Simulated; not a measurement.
The numbers below are computed, except where a source is named.
Lv, configuration [Rn] 5f14 6d10 7s2 7p3.75 7d0.25 (fractional occupations, a model configuration).

Code: a radial shooting solver on a logarithmic mesh with Libxc functionals. Model: Dirac Kohn-Sham, LDA (Slater exchange, Perdew-Wang correlation), spin-unpolarised, spherical densities, finite nucleus; open shells are shared between the two j in proportion to 2j + 1; Fermi nuclear charge, rms radius 6.12 fm (estimated from 0.836 A^(1/3) + 0.57 fm).

Energy parts (eV):
total: -1420806.82
kinetic: 2117753.70
electron-nucleus: -4017619.71
Hartree: 498954.59
exchange-correlation: -19895.40

Orbitals (lengths in bohr, moments of r in powers of bohr):
orbital  occ.  eigenvalue (eV)      <r^2>
1s1/2       2        -210831.1  0.0001240
2s1/2       2        -43620.82   0.001746
2p1/2       2        -42705.30   0.001096
2p3/2       4        -29402.19   0.002242
3s1/2       2        -11793.85    0.01166
3p1/2       2        -11304.64    0.01006
3p3/2       4        -8067.959    0.01604
3d3/2       4        -7259.316    0.01168
3d5/2       6        -6732.959    0.01317
4s1/2       2        -3436.222    0.05242
4p1/2       2        -3187.225    0.05038
4p3/2       4        -2253.749    0.07420
4d3/2       4        -1857.312    0.06992
4d5/2       6        -1712.910    0.07653
4f5/2       6        -1193.789    0.06466
4f7/2       8        -1150.787    0.06752
5s1/2       2        -930.8228     0.1998
5p1/2       2        -815.7640     0.2051
5p3/2       4        -540.2212     0.2975
5d3/2       4        -370.4392     0.3299
5d5/2       6        -332.5363     0.3611
5f5/2       6        -129.7629     0.4657
5f7/2       8        -121.2169     0.4878
6s1/2       2        -190.1975     0.7938
6p1/2       2        -146.1386     0.8846
6p3/2       4         -83.1444      1.371
6d3/2       4         -30.7461      2.101
6d5/2       6         -25.1242      2.407
6f5/2       0          -0.0617      871.7
6f7/2       0          -0.0617      871.7
7s1/2       2         -22.5762      4.334
7p1/2    1.25         -12.0405      6.122
7p3/2     2.5          -5.3908      12.11
7d3/2     0.1          -0.2814      382.8
7d5/2    0.15          -0.2744      406.9

The highest occupied level is 7d5/2 at -0.274 eV. The density falls to 0.001 e/bohr^3 at r = 4.83 bohr. Summed over all electrons, <r^2> = 192.2 bohr^2, which gives a Langevin (diamagnetic) susceptibility term of -152 x 10^-6 cm^3/mol. The electron density at the nucleus is 5.027e+07 e/bohr^3.

Time and hardware: the calculation behind this took 0.25 s (wall time) on one thread (processor not recorded).
